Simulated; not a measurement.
Reactions of `CC(C)NC(C)C`.

Computed with an electronic-structure code on PBE0-D4/def2-TZVP structures; ΔE is electronic, products minus reactants. CCSD(T)/CBS is the MP2 limit (def2-TZVPP, def2-QZVPP) plus CCSD(T) − MP2 in def2-TZVPP, frozen cores. This one scheme is used for every species, atoms too. For atomizations the MP2-based limit and the directly extrapolated one differ by several kJ/mol either way, and by 10 to 25 for some Ge, Se and Sn compounds, so smaller differences from it don't rank the levels. No spin–orbit coupling; open shells (•) take unrestricted orbitals. Spin–orbit coupling would lower the free atoms: a little for C. Elements past krypton have def2 core potentials. Bonds to Zr are less sure, by a few kJ/mol each and by 10 to 20 or more in all where they break to atoms, as the def2 sets lack core-valence functions. One conformer a species, not always the lowest.

```tsv
reaction	CCSD(T)/CBS(def2) (kJ/mol)
`CC(C)NC(C)C` → 6 C• + 15 H• + N•	?
`CC(C)NC(C)C` + `BC` → `CBC(C)C` + `CC(C)N`	-53
`CC(C)NC(C)C` → `CC(C)N` + `C=CC`	81
`CC(C)NC(C)C` → `CCCNCCC`	20
`CC(C)NC(C)C` + `[OH][AlH][Cl]` → `CC(C)[O][AlH][Cl]` + `CC(C)N`	?
`CC(C)NC(C)C` + `[NH2][Zr]([F])([F])[F]` → `CC(C)[NH][Zr]([F])([F])[F]` + `CC(C)N`	-6
```

Q: Fill in the missing values. (An estimate is asked.)

A: The calculation gave: `CC(C)NC(C)C` → 6 C• + 15 H• + N•: +8599.2 kJ/mol; `CC(C)NC(C)C` + `[OH][AlH][Cl]` → `CC(C)[O][AlH][Cl]` + `CC(C)N`: +15.3 kJ/mol.

Largest T1 diagnostic: 0.017, for `[NH2][Zr]([F])([F])[F]`.

Wall times of runs on species here (5 to 22 atoms): PBE0-D4/def2-TZVPP single point (10 runs), 0.9 to 16 s each on 2 to 4 threads, plus one NVIDIA H100 GPU for 3 of the runs; CCSD(T)/def2-QZVPP single point (2 runs), 6.5 s to 3.2 min each on 2 threads, plus one NVIDIA H100 GPU for one of the runs. They ran on AMD EPYC 7R13 or Arm Neoverse V2 (where recorded). Some hosts and some GPUs were shared, and the program was a development build.
